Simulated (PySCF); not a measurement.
palladium atom (Pd), singlet (core potentials on Pd).

The PySCF input:
```python
from pyscf import gto, scf, dft, solvent

mol = gto.M(
    atom='''
Pd    0.00000000    0.00000000    0.00000000
''',
    basis='def2-tzvp',
    ecp={'Pd': 'def2-tzvp'},
    verbose=4,
)

mf = dft.RKS(mol)
mf.xc = 'pbe'
mf = mf.PCM()
mf.with_solvent.method = 'SS(V)PE'
mf.with_solvent.eps = 2.3741
mf.kernel()
```

Problem. What does this run give for the number of basis functions and total energy?

Solution. 
| Quantity | Value |
|---|---|
| number of basis functions | 40 |
| total energy | -127.880773 Ha |
